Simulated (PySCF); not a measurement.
Screening by computed properties: pick the candidate that meets the target.

Species are written as SMILES; each is one conformer at its optimised geometry, gas phase, non-relativistic unless stated; the electronic structure was computed with PySCF and density fitting.

The conformers computed, where there is a choice (atom-mapped SMILES and torsion angles):
- `[CH2:1]=[C:2]([CH:3]([F:4])[F:5])[C:6]([CH3:7])([CH3:8])[CH3:9]`: C1–C2–C3–F4 31°, C1–C2–C6–C7 -112°
- `[CH3:1][S:2][c:3]1[p:4][cH:5][cH:6][n:7]1[CH3:8]`: C1–S2–C3–P4 0°
- `[CH3:1][P:2]([C:3]([F:4])=[C:5]([F:6])[F:7])[n:8]1[cH:9][cH:10][cH:11][cH:12]1`: C1–P2–C3–F4 -14°, C1–P2–N8–C9 -55°

Problem. Wanted: HOMO–LUMO gap below 5.8 eV (PBE0/pcSseg-1) and smallest rotational constant below 1.3 GHz (GFN2-xTB), at GFN2-xTB geometries. Which candidate meets both?
A. `CC1(C)C(C)(C)C1(F)F`
B. `CSC1=PC=CN1C`
C. `c1cn(P(C)C(F)=C(F)F)cc1`
D. `C=C(C(F)F)C(C)(C)C`

Solution. B. Computed values:
```
                species  HOMO–LUMO gap  smallest rotational constant
           CSC1=PC=CN1C        5.59 eV                     0.864 GHz
c1cn(P(C)C(F)=C(F)F)cc1        5.94 eV                     0.525 GHz
     C=C(C(F)F)C(C)(C)C        7.58 eV                     1.040 GHz
    CC1(C)C(C)(C)C1(F)F        8.71 eV                     1.536 GHz
```

Cost: 4 timed runs behind this (PBE0/pcSseg-1 NMR shielding; inputs of 16 to 21 atoms) took 39 to 79 s of wall time each, on one thread of Arm Neoverse N1 or Arm Neoverse V2 (where recorded). Some hosts were shared with other jobs, which can slow a run.
